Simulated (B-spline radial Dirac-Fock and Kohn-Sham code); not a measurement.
# Scattering functions of No³⁸⁺

System: the No³⁸⁺ ion, [Kr] 4d10 4f14 5s2 5p2.

These are calculated numbers from a radial B-spline solver; the model is configuration-average Dirac-Fock orbitals. f₀ is the Fourier transform of the spherical electron density, S the Waller-Hartree incoherent function, and s = sin θ/λ. The electron scattering factor follows from the Mott-Bethe formula f_e = 0.023934 Å⁻¹·(Z − f₀)/s².

| s (Å⁻¹) | f₀ | S | f_e (Å) |
| --- | --- | --- | --- |
| 0 | 64.000 | 0.000 | – |
| 0.05 | 63.914 | 0.073 | 364.617 |
| 0.1 | 63.658 | 0.290 | 91.767 |
| 0.15 | 63.236 | 0.645 | 41.234 |
| 0.2 | 62.653 | 1.127 | 23.543 |
| 0.25 | 61.917 | 1.724 | 15.349 |
| 0.3 | 61.039 | 2.421 | 10.893 |
| 0.35 | 60.029 | 3.202 | 8.200 |
| 0.4 | 58.901 | 4.049 | 6.447 |
| 0.45 | 57.668 | 4.948 | 5.240 |
| 0.5 | 56.345 | 5.884 | 4.371 |
| 0.6 | 53.486 | 7.815 | 3.225 |
| 0.7 | 50.438 | 9.765 | 2.519 |
| 0.8 | 47.307 | 11.684 | 2.045 |
| 0.9 | 44.185 | 13.548 | 1.708 |
| 1 | 41.144 | 15.347 | 1.457 |
| 1.1 | 38.237 | 17.077 | 1.261 |
| 1.2 | 35.502 | 18.736 | 1.105 |
| 1.4 | 30.623 | 21.845 | 0.872 |
| 1.6 | 26.558 | 24.680 | 0.705 |
| 1.8 | 23.257 | 27.273 | 0.582 |
| 2 | 20.629 | 29.673 | 0.487 |
| 2.5 | 16.281 | 35.092 | 0.328 |
| 3 | 13.813 | 39.785 | 0.235 |
| 3.5 | 12.053 | 43.601 | 0.176 |
| 4 | 10.490 | 46.555 | 0.137 |
| 5 | 7.811 | 50.706 | 0.090 |
| 6 | 6.079 | 53.587 | 0.064 |

f₀ starts at the number of electrons, 64, and has fallen to half at s ≈ 1.34 Å⁻¹. The sum of ⟨r²⟩ over the electrons is 4.656 bohr². For an ion f_e diverges as s goes to zero, because of the net charge.
